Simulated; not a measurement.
Reactions of CH₆AlNOS (`N[CH2][Al]([OH])[SH]`).

Calculated with an electronic-structure code (gas phase, PBE0-D4/def2-TZVP geometries, no zero-point term in ΔE). CCSD(T)/CBS is the MP2 limit (def2-TZVPP, def2-QZVPP) plus CCSD(T) − MP2 in def2-TZVPP, frozen cores. This one scheme is used for every species, atoms too. For atomizations the MP2-based limit and the directly extrapolated one differ by several kJ/mol either way, and by 10 to 25 for some Ge, Se and Sn compounds, so smaller differences from it don't rank the levels. Functionals use def2-TZVPP. Open shells (•) are unrestricted, without spin–orbit coupling. Spin–orbit coupling would lower the free atoms: a little for Al, C, O, S. Elements past krypton have def2 core potentials. For Ge, Sb outer-core shells are correlated without core-valence functions, so the limit isn't a true one: a few kJ/mol of doubt a bond, and 10 to 20 or more in all where bonds break to atoms. Scalar relativity is left out up to krypton. Each species was taken in one conformer, which may not be the lowest.

```
                                                                                               reaction  ωB97M-V (kJ/mol)  r2SCAN-D4 (kJ/mol)  PBE-D4 (kJ/mol)  CCSD(T)/CBS(def2) (kJ/mol)
`N[CH2][Al]([OH])[SH]` + `C[O][Ge]([OH])([F])[Cl]` → `N[CH2][Al]([OH])[OH]` + `C[O][Ge]([F])([SH])[Cl]`               -36                 -32              -33                         -35
                                                 `N[CH2][Al]([OH])[SH]` + H₂ → `[OH][AlH][SH]` + CH₃NH₂               -39                 -34              -29                         -40
                                                `N[CH2][Al]([OH])[SH]` → Al• + C• + 6 H• + N• + O• + S•              3897                3881             3946                        3887
                                            `N[CH2][Al]([OH])[SH]` + H–F → `[OH][Al]([F])[SH]` + CH₃NH₂              -200                -203             -184                        -201
                                       `N[CH2][Al]([OH])[SH]` + `C#CNC` → `C#CN(C)CN` + `[OH][AlH][SH]`                11                  12               16                           9
              `N[CH2][Al]([OH])[SH]` + `[SiH3]OC1O[SiH2]1` → `[OH][Al]([SH])[O][SiH3]` + `NCC1O[SiH2]1`              -222                -222             -199                        -232
                                           `N[CH2][Al]([OH])[SH]` + HCl → `[OH][Al]([SH])[Cl]` + CH₃NH₂              -182                -185             -170                        -185
                    `N[CH2][Al]([OH])[SH]` + `CC[CH2][SbH2]` → `C[CH2][Al]([OH])[SH]` + `NC[CH2][SbH2]`               -19                 -17              -14                         -20
                                         `N[CH2][Al]([OH])[SH]` + `C=C=O` → `NCC=C=O` + `[OH][AlH][SH]`                23                  25               26                          19
                                                         `N[CH2][Al]([OH])[SH]` → `C[NH][Al]([OH])[SH]`              -103                -104              -92                        -108
```

Largest T1 diagnostic: 0.018, for Al•.

Wall-clock times of runs on species here (2 to 14 atoms): CCSD(T)/def2-QZVPP single point (4 runs), 0.15 to 61 s each on 2 threads; PBE0-D4/def2-TZVPP single point (22 runs), 0.05 to 7.5 s each on 2 to 4 threads, plus one NVIDIA H100 GPU for 2 of the runs; B97M-V/def2-TZVPP single point (17 runs), 0.15 to 33 s each on 2 to 4 threads, plus one NVIDIA H100 GPU for one of the runs; wB97M-V/def2-TZVPP single point (22 runs), 0.15 to 27 s each on 2 to 4 threads, plus one NVIDIA H100 GPU for 2 of the runs; PBE0-D4/def2-TZVP relaxation (22 runs), 0.15 to 53 s each on 2 to 4 threads, plus one NVIDIA H100 GPU for 3 of the runs; PBE0-D4/def2-TZVP vibrational analysis (17 runs), 0.15 s to 10 min each on 2 to 4 threads, plus one NVIDIA H100 GPU for one of the runs. They ran on various AMD EPYC, Arm Neoverse and Intel Xeon processors (where recorded). Some hosts and some GPUs were shared with other jobs. The program was a development build.
